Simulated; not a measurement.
Values are calculated unless marked as measured or tabulated.
Lv22+, configuration [Hg] 5f(5/2: 6, 7/2: 6) 6p(1/2: 2, 3/2: 0) (not the ground configuration). Level of theory: Dirac Kohn-Sham, BLYP, spin-unpolarised, spherical densities, finite nucleus; Fermi nuclear charge, rms radius 6.12 fm (estimated from 0.836 A^(1/3) + 0.57 fm) (a radial shooting solver on a logarithmic mesh with Libxc functionals).

Normalised radial functions P(r) = r R(r) (large component), r in bohr:

r            5p3/2    5d3/2    5f7/2
0.0007593   0.0052   0.0002   0.0000
0.001005    0.0086   0.0004   0.0000
0.001329    0.0139   0.0006   0.0000
0.001759    0.0225   0.0011   0.0000
0.002327    0.0362   0.0020   0.0000
0.003079    0.0574   0.0037   0.0000
0.004074    0.0896   0.0067   0.0000
0.00539     0.1372   0.0123   0.0001
0.007132    0.2042   0.0227   0.0002
0.009437    0.2925   0.0416   0.0006
0.01249     0.3972   0.0754   0.0015
0.01652     0.4990   0.1335   0.0041
0.02186     0.5565   0.2273   0.0106
0.02892     0.5045   0.3645   0.0263
0.03827     0.2758   0.5345   0.0617
0.05063    -0.1356   0.6847   0.1351
0.067      -0.5829   0.7014   0.2695
0.08864    -0.7401   0.4408   0.4767
0.1173     -0.3063  -0.1383   0.7193
0.1552      0.5569  -0.7827   0.8671
0.2053      1.0451  -0.9492   0.7156
0.2717      0.4144  -0.2594   0.1366
0.3595     -0.9374   0.9120  -0.7062
0.4756     -1.7091   1.6168  -1.3496
0.6293     -1.3441   1.3788  -1.4054
0.8327     -0.5756   0.6865  -0.9544
1.102      -0.1299   0.1936  -0.4146
1.458      -0.0135   0.0273  -0.1039
1.929      -0.0005   0.0016  -0.0128
2.552      0.0000   0.0000  -0.0006

5p3/2: eigenvalue -994.01 eV, 3 radial nodes at r = 0.0466, 0.130, 0.297 bohr, <r> = 0.508 bohr, 90 % of the charge inside 0.717 bohr. 5d3/2: eigenvalue -822.04 eV, 2 radial nodes at r = 0.111, 0.290 bohr, <r> = 0.529 bohr, 90 % of the charge inside 0.758 bohr. 5f7/2: eigenvalue -564.30 eV, 1 radial node at r = 0.285 bohr, <r> = 0.609 bohr, 90 % of the charge inside 0.893 bohr.

Run time: the calculation behind this took 0.16 s on one thread (processor not recorded).
